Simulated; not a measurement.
A made-up structure of C2H2BCl, singlet:

```
6
angstrom
Cl -1.1140 -2.3400 -0.5268
C -0.4069 -0.6217 -0.1754
C 0.8738 0.0147 0.2804
B -0.4006 1.0148 -0.0541
H 1.9976 -0.2827 0.6181
H -0.9498 2.2148 -0.1422
```

It is relaxed with PBE-D4/def2-SVP and then PBE0-D4/def2-TZVP. Atoms count as bonded within 1.22 times the sum of their covalent radii (H–H: 0.88 Å). The end point is not checked to be a true minimum.

(1) Does its bonding change? (A judgement: the text doesn't fix the answer.)

## Answers

(1) Computed: No: no bond forms or breaks.

Where it ends: The first stage lowers the energy by 1.53 eV in 6 steps. It ends as C₂H₂BCl ([Cl][C]1[BH][CH]1):
| atom | x (Å) | y (Å) | z (Å) |
| --- | --- | --- | --- |
| Cl1 | -0.9947 | -2.0891 | -0.4703 |
| C2 | -0.3633 | -0.5551 | -0.1566 |
| C3 | 0.7802 | 0.0131 | 0.2504 |
| B4 | -0.3576 | 0.9061 | -0.0483 |
| H5 | 1.7836 | -0.2525 | 0.5518 |
| H6 | -0.8481 | 1.9774 | -0.1270 |

Labels in which every atom is bracketed show which atoms are joined, not bond orders.

For scale, one of the runs: PBE0-D4/def2-TZVP relaxation, 142 basis functions, launched by `dft run in.yaml --threads 2 --pin off --events-out ev --progress --plain --max-ram 4352MiB`. The run took about 20 s on 2 CPU threads of an Intel Xeon (shared host).
